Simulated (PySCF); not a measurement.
H₂OSi, SMILES O=[SiH2]. Heavy atoms are numbered as in [SiH2:1]=[O:2]. Hydrogens are named by the atom that carries them.

Coordinates come from a ωB97X-D3(BJ)/def2-TZVP optimisation.

Computed with B3LYP/def2-TZVPD (PySCF).

Mulliken values depend strongly on the basis, most of all with diffuse functions as here. ESP charges are fitted to the potential on shells at 1.4 to 2.0 van der Waals radii. Atomic charges (e), one atom of each kind:

```tsv
atom	Mulliken	meta-Löwdin	ESP fit	IAO
Si1 (SiH2)	0.46	1.00	0.85	…
O2	-0.39	-0.76	-0.64	…
H on Si1	-0.03	-0.12	-0.11	…
```

Task: What belongs in the gaps? (The exact figures need the calculation; the answer reports its results.)

Result: 
- Si1 (SiH2), IAO: 1.11
- O2, IAO: -0.80
- H on Si1, IAO: -0.15
